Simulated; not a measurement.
`[CH3][SnH]([OH])[F]` + `C[SiH2][Se]C` → `CC[Se][SiH2]C` + `[OH][SnH2][F]`  (formal exchange of groups at a C–Sn bond)

Program: an electronic-structure code. Geometries: PBE0-D4/def2-TZVP. ΔE: electronic, gas phase. CCSD(T)/CBS adds triple-zeta CCSD(T) − MP2 to the extrapolated MP2 energy (def2 sets, frozen cores). Functionals use def2-TZVPP. B3LYP here is the variant with VWN-RPA as its local correlation; programs differ in this. Elements past krypton have def2 core potentials. For Se, Sn outer-core shells are correlated without core-valence functions, which leaves a few kJ/mol of doubt a bond. Scalar relativity is left out up to krypton. Each species was taken in one conformer, which may not be the lowest.

Is it downhill or uphill in electronic energy at CCSD(T)/CBS, and by how much? (Estimate.)

Computed: Uphill: ΔE = +0.42 eV.

What do these levels give: r2SCAN-D4, ωB97X-V, ωB97M-V, B3LYP, HF/def2-TZVPP, MP2/def2-TZVPP? (Best estimate.)

The program gave: r2SCAN-D4 0.38, ωB97X-V 0.36, ωB97M-V 0.38, B3LYP 0.40, HF/def2-TZVPP 0.35, MP2/def2-TZVPP 0.41 eV.

Largest T1 diagnostic among the species: 0.014.

In def2-TZVPP, CCSD(T) changes the Hartree–Fock value by +0.04 eV (the triples alone add +0.00 eV) and MP2 changes it by +0.06 eV.

Wall-clock times of runs on species here (6 to 15 atoms): PBE0-D4/def2-TZVPP single point (4 runs), 1.6 to 8.5 s each on 2 to 4 threads, plus one NVIDIA H100 GPU for one of the runs; PBE0-D4/def2-TZVP vibrational analysis (3 runs), 45 s to 2.3 min each on 2 to 4 threads. The processor was AMD EPYC 7R13 (where recorded). Some hosts and some GPUs were shared with other jobs. The program was a development build.
